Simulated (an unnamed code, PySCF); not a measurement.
Species: SnCl$_{2}$, charge 0, multiplicity 3. This is an excited triplet: at this geometry the singlet lies 2.51 eV lower at RI-MP2/CBS(def2-TZVPPD,def2-QZVPPD)+[CCSD(T)-MP2]/def2-TZVPPD. SMILES: [Cl][Sn][Cl]
Geometry: optimised at B3LYP-D3(BJ)/def2-TZVP (unnamed code).

Wanted: vertical singlet-triplet gap (E(singlet) - E(triplet); the singlet is one closed-shell determinant, which may describe it poorly; each state is the SCF solution reached for its spin), in kJ/mol. Correlated levels leave the core frozen unless marked. UHF or UKS for open shells. No spin-orbit coupling. The frozen core is the preceding noble-gas configuration, with the filled d and f shells of earlier blocks. Past Kr the def2 sets carry scalar-relativistic core potentials. Basis-set limits of correlation are two-point, X^-3; Hartree-Fock from the larger set. [CCSD(T)-MP2]/basis is that difference in the basis named.

RI-MP2/CBS(def2-TZVPPD,def2-QZVPPD)+[CCSD(T)-MP2]/def2-TZVPPD (unnamed code) gives -242.1 kJ/mol.

Question: Another calculation gave -257.5 kJ/mol. Which level was it?
A. wB97X-V/def2-TZVPD (unnamed code)
B. PBE0/def2-TZVPD (unnamed code)
C. M06-2X/def2-TZVPD (PySCF)

Answer: A, wB97X-V/def2-TZVPD (unnamed code). The others give -243.2 (PBE0), -219.1 (M06-2X) kJ/mol.
